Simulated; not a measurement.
A made-up structure of CH₅BOSi, closed shell:

```xyz
9
angstrom
C 0.2304 -0.4926 -0.5865
B -0.8757 0.1827 -0.4291
O -2.0540 0.8949 -0.2739
Si 1.6532 -0.6928 0.2637
H -2.8223 0.5198 0.1843
H -2.1586 1.7936 -0.6235
H 1.5991 0.1136 1.5052
H 2.7523 -0.2450 -0.6191
H 1.7773 -2.1354 0.5662
```

It is relaxed with PBE-D4/def2-SVP and then PBE0-D4/def2-TZVP. Atoms count as bonded within 1.22 times the sum of their covalent radii (H–H: 0.88 Å). The end point is not checked to be a true minimum.

(1) Does its bonding change? (Judge from chemistry; the calculation decides.)

Answers

(1) The calculation gives: No: no bond forms or breaks.

Where it ends: The first stage lowers the energy by 0.92 eV in 9 steps. It ends as CH₅BOSi ([OH2][B][C][SiH3]):
C1  (0.164, -0.105, -0.030)
B2  (-1.028, 0.311, -0.352)
O3  (-2.376, 0.836, -0.631)
Si4  (1.806, -0.720, 0.346)
H5  (-3.043, 0.567, 0.019)
H6  (-2.404, 1.795, -0.763)
H7  (2.339, -0.188, 1.637)
H8  (2.804, -0.350, -0.702)
H9  (1.841, -2.209, 0.462)
(Å)

Labels in which every atom is bracketed show which atoms are joined, not bond orders.

For scale, one of the runs: PBE0-D4/def2-TZVP relaxation, 160 basis functions, launched by `dft run in.yaml --threads 2 --pin off --events-out ev --progress --plain --max-ram 4352MiB`. Hardware: 2 CPU threads of an Arm Neoverse V1, shared host. Wall time about 26 s.
